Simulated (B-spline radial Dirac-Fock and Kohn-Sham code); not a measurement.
Z = 98 (californium), transition energy 1640 keV. Method: a Dirac-Hartree-Slater potential of the neutral atom with a Latter tail (no hole, which puts coefficients of high multipoles low close above an edge), finite nucleus with surface currents. Computed with a radial atomic solver. Subshells that would emit electrons below 1 keV are left out, and so is internal pair formation.

Problem. A pure transition shows α(K) = 0.0171, L1/L2 = 1.56 and L1/L3 = 27.4. What is its multipolarity?
A. E4
B. M4
C. M1
D. M3
E. E1
F. M2
G. E2
H. E3

Solution. A. For comparison, α(K), L1/L2, L1/L3 are E1 0.00169, 9.35, 26.4; E2 0.00479, 3.61, 31.9; E3 0.00985, 2.14, 32.0; M1 0.0134, 7.21, 246; M2 0.0303, 6.17, 147; M3 0.0471, 4.89, 50.9; M4 0.0688, 4.00, 21.9.
